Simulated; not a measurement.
The numbers below are computed, except where a source is named.
The actinium ion Ac+, configuration [Rn] 7s2.

Level of theory: scalar-relativistic Kohn-Sham, exchange-only PBE, spin-polarised, spherical densities, finite nucleus; Fermi nuclear charge, rms radius 5.6697 fm (a radial shooting solver on a logarithmic mesh with Libxc functionals).

Energy parts (Ry):
| part | energy |
|---|---|
| total | -51371.7040 |
| kinetic | 59579.9223 |
| electron-nucleus | -129291.7422 |
| Hartree | 19217.9710 |
| exchange | -877.8550 |

Orbitals (lengths in bohr, moments of r in powers of bohr; <r^-3> diverges for s and p1/2; r(max) is where P^2 peaks; r(90%) holds 90 % of the orbital's charge):
orbital  occ.  eigenvalue (Ry)  <r^-3>  r(90%)    r(max)   <1/r>
1s          2        -7864.145       -  0.0264  0.008618   115.7
2s          2        -1452.333       -  0.0939   0.05080   27.25
2p          6        -1220.455   41310  0.0909   0.04303   23.16
3s          2        -362.4952       -   0.228    0.1435   10.07
3p          6        -297.5202    9889   0.238    0.1455   8.908
3d         10        -238.0677    1131   0.223    0.1188   8.297
4s          2        -90.36699       -   0.483    0.3204   4.380
4p          6        -69.10398    2550   0.524    0.3409   3.884
4d         10        -46.66701   263.8   0.559    0.3445   3.506
4f         14        -22.52606   57.68   0.590    0.3020   3.154
5s          2        -19.71543       -    1.01    0.6741   1.942
5p          6        -13.29730   571.2    1.15    0.7486   1.679
5d         10         -6.31731   46.51    1.40    0.8570   1.371
6s          2         -3.41384       -    2.27     1.462  0.8195
6p          6         -1.90564   89.73    2.83     1.746  0.6553
7s          2         -0.62906       -    5.78     3.567  0.3130

The highest occupied level is 7s at -8.559 eV. The density falls to 0.001 e/bohr^3 at r = 5.17 bohr. The electron density at the nucleus is 5.31e+06 e/bohr^3 (large components only).

Run time: the calculation behind this took 0.29 s (wall time) on one thread (processor not recorded).
